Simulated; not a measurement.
Someone meant to run HF/6-31G on AlF3, singlet, at a GFN2-xTB geometry (such geometries of metal compounds can be far from the true shape).

The program was given this input:
Input:
```yaml
crystal:
  periodic: [false, false, false]
  atoms:
    - {symbol: Al, position_ang: [0.00000000, -0.00000000, -0.00000000]}
    - {symbol: F, position_ang: [-0.02093275, 1.63085400, 0.03791596]}
    - {symbol: F, position_ang: [1.42318261, -0.79710311, -0.02717492]}
    - {symbol: F, position_ang: [-1.40224986, -0.83375089, -0.01074104]}
basis:
  gaussian:
  orbitals: 6-31G
hamiltonian:
  xc: hf
```

It wrote (shortened):

```
Error: YAML parse error: error: line 9 column 11: `gaussian:` is empty; name the basis at `orbitals`, or remove the key
  --> <input>:9:11
   |
 7 |     - {symbol: F, position_ang: [-1.40224986, -0.83375089, -0.01074104]}
 8 | basis:
 9 |   gaussian:
   |           ^ `gaussian:` is empty; name the basis at `orbitals`, or remove the key
10 |   orbitals: 6-31G
11 | hamiltonian:
   |
```

Question: What went wrong, and how is it mended?

Answer: The block under gaussian lost its indent. The program stops before any SCF cycle: `Error: YAML parse error: error: line 9 column 11: 'gaussian:' is empty; name the basis at 'orbitals', or remove the key`. Mend: indent orbitals under gaussian.
Input:
```diff
   gaussian:
-  orbitals: 6-31G
+    orbitals: 6-31G
 hamiltonian:
```
The mended run converges to -540.34023 Eh.
